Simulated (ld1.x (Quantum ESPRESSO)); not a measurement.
## Logarithmic derivatives: Sm (Z = 62), PAW

ld1.x (Quantum ESPRESSO) 7.5 input, shortened:

```
&input
   title='Sm', zed=62., rel=1, dft='PW91', iswitch=3,
   config='[Xe] 4f5 5d1 5f-2 6s0 6p0'
 /
 &inputp
   pseudotype=3, lpaw=.true., tm=.true., lloc=-1, rcloc=2.75,
   nlcc=.true., rcore=1.10,
   which_augfun='PSQ', rmatch_augfun_nc=.true.
 /
8
5S  1  0   2.00   0.00  1.75  2.30  0.0
6S  2  0   0.00   0.00  1.75  2.30  0.0
5P  2  1   6.00   0.00  2.65  3.05  0.0
6P  3  1   0.00   0.00  2.65  3.05  0.0
5D  3  2   1.00   0.00  2.65  3.15  0.0
5D  3  2   0.00   0.30  2.65  3.15  0.0
5F  4  3  -2.00  -0.15  2.40  2.75  0.0
5F  4  3  -2.00   0.70  2.40  2.75  0.0
 &test
   configts(1)='5s2 5p6 5d1 6s0 6p0'
 /
```

The phase is arctan(r·u′/u) with u = r·R(r), unwrapped; energies in Ry, scanned from -6 to 5 Ry. A pole is an energy at which the radial function vanishes at the test radius. The pseudo phase is shifted by a multiple of π to meet the all-electron one at the reference energy, and phase errors are pseudo minus all-electron; the curves can meet again beyond the range given. Levels narrower than the energy grid can be missing from the lists of poles. n/a: not evaluated, since a narrow level or a reset projector energy made the automatic matching unsafe.

For each channel, where are the poles, and over which energies does the pseudopotential scatter like the atom?

| channel | radius (bohr) | reference energy (Ry) | poles, all-electron | poles, pseudo | unbroken range about the reference energy with phases within 0.05 rad | phase error 1 Ry above the reference energy (rad) |
| --- | --- | --- | --- | --- | --- | --- |
| s | 3.42 | -1.08 | -4.42, 0.32 | -4.42, 0.32 | below 2.6 | +0.000 |
| p | 3.42 | -0.79 | -2.85, 1.31 | -2.85, 0.03, 2.64 | below -0.5 | -1.438 |
| d | 3.42 | -1.12 | -0.78, 3.12 | -0.79, 1.72 | below 0.7 | -0.004 |
| f | 3.42 | -0.15 | -1.57, 1.46 | 1.47 | n/a | n/a |

Note: ghost state, extra bound levels that the all-electron valence spectrum of the same l lacks: f at -14.0 eV (s not tested). A true bound ghost makes a file unfit for plane-wave use. Its overlap operator is not positive definite in a basis up to 400 Ry (lowest eigenvalue s -0.16), so the file is unfit for use: the generalised eigenproblem breaks down once the basis is large enough, and its test numbers describe a broken file.

Phases in the s channel:

| E (Ry) | all-electron | pseudo |
| --- | --- | --- |
| -6.00 | 1.431 | 1.431 |
| -5.48 | 1.421 | 1.421 |
| -4.96 | 1.406 | 1.406 |
| -4.44 | -0.440 | -0.439 |
| -3.92 | -1.752 | -1.751 |
| -3.40 | -1.781 | -1.781 |
| -2.88 | -1.819 | -1.820 |
| -2.36 | -1.886 | -1.886 |
| -1.84 | -2.036 | -2.036 |
| -1.32 | -2.659 | -2.659 |
| -0.80 | -4.219 | -4.219 |
| -0.28 | -4.579 | -4.579 |
| 0.24 | -4.700 | -4.700 |
| 0.76 | -4.773 | -4.773 |
| 1.28 | -4.841 | -4.840 |
| 1.80 | -4.933 | -4.930 |
| 2.32 | -5.136 | -5.120 |
| 2.84 | -6.071 | -5.938 |
| 3.36 | -7.377 | -7.321 |
| 3.88 | -7.639 | -7.617 |
| 4.40 | -7.734 | -7.721 |
| 4.92 | -7.787 | -7.775 |

Cost: the calculation behind this took 2.7 s of wall time on one thread (processor not recorded).
